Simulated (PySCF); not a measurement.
Species: (Me)2Zr(OSiH2)2O, C₂H₁₀O₃Si₂Zr (singlet state).
Geometry (PBE0-D3(BJ)/def2-SVP, Å), atoms numbered from 1 in this order:
```
atom  x, y, z in Å
Zr1   -0.3398    0.6815   -0.0197
C2    -0.6623    1.8251   -1.9007
C3    -1.1392    1.8461    1.7008
O4     1.5353    0.2092    0.2248
Si5    2.3350   -1.2526    0.2818
O6     1.1998   -2.4580    0.1373
Si7   -0.4416   -2.6318   -0.0531
O8    -1.1091   -1.1066   -0.1220
H9    -1.7356    1.8595   -2.1663
H10   -0.3249    2.8715   -1.7723
H11   -0.1235    1.4133   -2.7722
H12   -0.5545    2.7739    1.8480
H13   -1.1298    1.2986    2.6594
H14   -2.1854    2.1497    1.5054
H15    3.2868   -1.3460   -0.8568
H16    3.0290   -1.3959    1.5887
H17   -0.9889   -3.3653    1.1188
H18   -0.7077   -3.3553   -1.3241
```

Computed with PBE0-D3(BJ)/def2-SVP geometry optimisation, gas phase, def2 core potentials past Kr (PySCF).

Masses are those of the commonest isotopes; rigid-rotor values at the optimised geometry. The values belong to one conformer.

**Question.** Give the principal moments of inertia and the rotational constants in cm⁻¹.

**Answer.** Ia = 344.47, Ib = 702.89, Ic = 819.10 u·Å²; 505379 MHz·u·Å²/I gives 1467, 719.0 and 617.0 MHz, that is A = 0.04894, B = 0.02398, C = 0.02058 cm⁻¹.

**Question.** Classify the top.

**Answer.** An asymmetric top; Ray's κ = -0.760.

**Question.** Is it planar, by Δ = Ic − Ia − Ib?

**Answer.** Not planar: Δ = Ic − Ia − Ib = -228.27 u·Å². For a rigid frame Δ = −2 Σ m c², so Σ m c² = 114.13 u·Å² lies off the ab plane: 34.95 from hydrogen and 79.19 from heavier atoms. The atom farthest from that plane is 2.76 Å away.

**Question.** Where do the levels up to J = 2 lie, in cm⁻¹?

**Answer.** Above 0(0,0):
J = 1: 1(0,1) 0.0446, 1(1,1) 0.0695, 1(1,0) 0.0729
J = 2: 2(0,2) 0.1334, 2(1,2) 0.1552, 2(1,1) 0.1655, 2(2,1) 0.2403, 2(2,0) 0.2406
Those of J = 1 are B + C, A + C and A + B.

**Question.** Which lines would a microwave search look for?

**Answer.** The dipole components are |μa| = 0.43 D, |μb| = 0.00 D, |μc| = 0.01 D. Intensities carry the squares of the components, which stand as 1.00 : 0.00 : 0.00 (a : b : c). Some lines, for components of 0.1 D or more:

```json
{"type": "a", "branch": "Q", "J(Ka,Kc)": "2(1,1) ← 2(1,2)", "MHz": "306", "lower level (cm⁻¹)": "0.155"}
{"type": "a", "branch": "R", "J(Ka,Kc)": "1(0,1) ← 0(0,0)", "MHz": "1336", "lower level (cm⁻¹)": "0.000"}
{"type": "a", "branch": "R", "J(Ka,Kc)": "2(1,2) ← 1(1,1)", "MHz": "2570", "lower level (cm⁻¹)": "0.070"}
{"type": "a", "branch": "R", "J(Ka,Kc)": "2(0,2) ← 1(0,1)", "MHz": "2662", "lower level (cm⁻¹)": "0.045"}
{"type": "a", "branch": "R", "J(Ka,Kc)": "2(1,1) ← 1(1,0)", "MHz": "2774", "lower level (cm⁻¹)": "0.073"}
```

Stationary, but not proved a minimum. Zero-point vibration and centrifugal distortion are left out. A rigid rotor knows nothing of internal rotation, which can split or shift real lines.

On an AMD EPYC 7571 with one thread (shared host), this took 20 min wall and 0.85 GiB of memory at its peak. This is the geometry optimisation.
